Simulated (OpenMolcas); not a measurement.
Ionisation energies of actinium

```
Program             : OpenMolcas
Basis               : ANO-RCC [13s11p10d8f6g3h]
Scalar Hamiltonian  : DKH2, point nucleus
Spin-orbit coupling : RASSI with atomic mean-field integrals over the reference wave functions, term energies averaged over their components
```

Active shells in each charge state: the valence d, s shells, with orbitals averaged over the low states. Where CASPT2's correlated closed shells are named, they are those of the first ion.

A. CASSCF
B. SS-CASPT2, IPEA 0.25 Eh, imaginary shift 0.1 Eh (closed shells correlated: 6s 6p)
C. SS-CASPT2, IPEA 0.25 Eh, imaginary shift 0.1 Eh (closed shells correlated: 5d 6s 6p)
D. SS-CASPT2, IPEA 0 Eh, imaginary shift 0.1 Eh (closed shells correlated: 6s 6p)

Energies in eV between the lowest computed levels, named as in B; reference values from the NIST Atomic Spectra Database with their kind.

```
            From              To       A       B       C       D  Spin-orbit share in B                Reference
Ac 6d 7s² ²D_3/2     Ac+ 7s² ¹S₀   4.602   5.364   5.354   5.496                 +0.161         5.380 (measured)
     Ac+ 7s² ¹S₀  Ac2+ 7s ²S_1/2  10.821  11.612  11.732  11.642                 +0.000  11.750 (semi-empirical)
```

Error against the reference values, in %:

```csv
From,Reference,A,B,C,D
Ac,measured,-14.5,-0.3,-0.5,+2.2
Ac+,semi-empirical,-7.9,-1.2,-0.2,-0.9
```

Absolute error against the one measured value: A 0.78 eV, B 0.02 eV, C 0.03 eV, D 0.12 eV.

The lowest level within the active space need not be the ion's true ground level.

A run of the OpenMolcas calculation behind this took 20 min (wall time) on one thread of Arm Neoverse V2. Command: `pymolcas a.inp > a.log`. The host was shared with other jobs.
